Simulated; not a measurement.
Reactions of CH₈AlNSi (`C[SiH2][NH][AlH2]`).

Gas-phase electronic energies from the program, PBE0-D4/def2-TZVP geometries. CCSD(T)/CBS is the MP2 limit (def2-TZVPP, def2-QZVPP) plus CCSD(T) − MP2 in def2-TZVPP, frozen cores. This one scheme is used for every species. Double bonds are as drawn, so ΔE can hold a change between cis and trans. Functionals use def2-TZVPP. Each species was taken in one conformer, which may not be the lowest. Close contacts that the SMILES don't draw, and that count in the energies: Al···Cl 2.59 Å in `C=C(Cl)[SiH2][AlH2]`; O···B 1.81 Å in `BC(O)(F)Cl`; Cl···B 2.08 Å in `BC(C)(F)Cl`.

```tsv
reaction	CCSD(T)/CBS(def2) (kcal/mol)
`C[SiH2][NH][AlH2]` + `CN[SiH3]` → `C[NH][AlH2]` + `C[SiH2]N[SiH3]`	-0.1
`C[SiH2][NH][AlH2]` + `BCBO` → `BC[SiH2][NH][AlH2]` + `CBO`	?
`C[SiH2][NH][AlH2]` + `C=C(Cl)[SiH2][SiH3]` → `C=C(Cl)[SiH2][AlH2]` + `C[SiH2]N[SiH3]`	9.8
`C[SiH2][NH][AlH2]` + `OB(O)O` → `C[SiH2]OB(O)O` + `[NH2][AlH2]`	?
`C[SiH2][NH][AlH2]` + `CNN` → `CN(C)N` + `[AlH2][NH][SiH3]`	?
`C[SiH2][NH][AlH2]` + `F/C=[C](\F)[AlH2]` → `C[SiH2]/C(F)=C\F` + `[AlH2][NH][AlH2]`	-5.3
`C[SiH2][NH][AlH2]` + `CO[Si](C)(N)F` → `C[SiH](C)[NH][AlH2]` + `C[Si](N)(O)F`	-24.7
`C[SiH2][NH][AlH2]` + H₂ → `[AlH2][NH][SiH3]` + CH₄	-5.1
`C[SiH2][NH][AlH2]` + `BC(O)(F)Cl` → `O[SiH2][NH][AlH2]` + `BC(C)(F)Cl`	-38.8
`C[SiH2][NH][AlH2]` + `OP[SiH3]` → `O[P]([AlH2])[SiH3]` + `C[SiH2]N`	15.9
```

Q: Fill in the missing values. (Estimate.)

A: The calculation gave: `C[SiH2][NH][AlH2]` + `BCBO` → `BC[SiH2][NH][AlH2]` + `CBO`: -1.5 kcal/mol; `C[SiH2][NH][AlH2]` + `OB(O)O` → `C[SiH2]OB(O)O` + `[NH2][AlH2]`: -9.7 kcal/mol; `C[SiH2][NH][AlH2]` + `CNN` → `CN(C)N` + `[AlH2][NH][SiH3]`: +13.5 kcal/mol.

Largest T1 diagnostic: 0.014, for `O[P]([AlH2])[SiH3]`.

Wall-clock times of runs on species here (2 to 15 atoms): PBE0-D4/def2-TZVPP single point (29 runs), 0.05 to 6 s each on 2 to 4 threads, plus one NVIDIA H100 GPU for 2 of the runs; PBE0-D4/def2-TZVP vibrational analysis (19 runs), 0.15 s to 3.7 min each on 2 to 4 threads. They ran on various AMD EPYC, Arm Neoverse and Intel Xeon processors (where recorded). Some hosts and some GPUs were shared, and the program was a development build.
